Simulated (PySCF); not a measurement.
Radial density of Cf(90+) (californium, charge +90)

BLYP, [He] 2s2 2p4, high-spin 3P determinant. All numbers are calculated (PySCF 2.14, the spin-free X2C one-electron Hamiltonian (Gaussian nucleus), in an uncontracted even-tempered set (18 s from 80 bohr⁻², ratio 2.2; 13 p from 100 bohr⁻², ratio 2.2; 5 d from 400 bohr⁻², ratio 2.4; 5 f from 590 bohr⁻², ratio 2.4; 4 g from 890 bohr⁻², ratio 2.4)).

| r (bohr) | 4πr²ρ (e/bohr) | 4πr²(ρα − ρβ) |
| --- | --- | --- |
| 0.0113 | 119.5 | 8.1063 |
| 0.0190 | 90.19 | 22.1973 |
| 0.0319 | 114.8 | 38.2593 |
| 0.0537 | 94.25 | 29.3060 |
| 0.0903 | 17.74 | 5.6061 |
| 0.152 | 0.2873 | 0.1009 |
| 0.255 | 0.0001068 | 0.0000 |

Densities and radii are taken from the X2C orbitals without a picture-change correction, which distorts them close to the nucleus.

Spin-orbit coupling is strong in this species (close to jj coupling), so the high-spin LS determinant is a model state, not a physical level.
